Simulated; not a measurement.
Results of a calculation; reference values are marked as such.
Isoelectronic series with 46 electrons, each ion in its NIST ground configuration. Code: a radial shooting solver on a logarithmic mesh with Libxc functionals. Model: Dirac Kohn-Sham, BLYP, spin-unpolarised, spherical densities, finite nucleus; Fermi nuclear charge, rms radius of each element as measured or else 0.836 A^(1/3) + 0.57 fm. Total energies (hartree) and mean radii <r> (bohr):

ion    configuration  E (hartree)   4d5/2   4d3/2
Pd         [Kr] 4d10  -5047.41310   1.614   1.575
Xe8+       [Kr] 4d10  -7435.00998  0.8558  0.8464
Sm16+      [Kr] 4d10  -10354.6094  0.6247  0.6171
Yb24+      [Kr] 4d10  -13835.4707  0.4972  0.4900
Pt32+      [Kr] 4d10  -17918.7979  0.4144  0.4071
Rn40+      [Kr] 4d10  -22660.2068  0.3556  0.3481
No56+      [Kr] 4d10  -34459.5593  0.2771  0.2689
Ds64+      [Kr] 4d10  -41786.4083  0.2495  0.2408

Estimate the row of Pu48+ ([Kr] 4d10).

Answer. E (hartree) -28136.8375; 4d5/2 0.3115; 4d3/2 0.3037.

Cost: 9 timed runs behind this took 0.13 to 5.4 s of wall time each (median 0.14 s), on one thread of Arm Neoverse N1. The hosts were shared, so the times are rough.
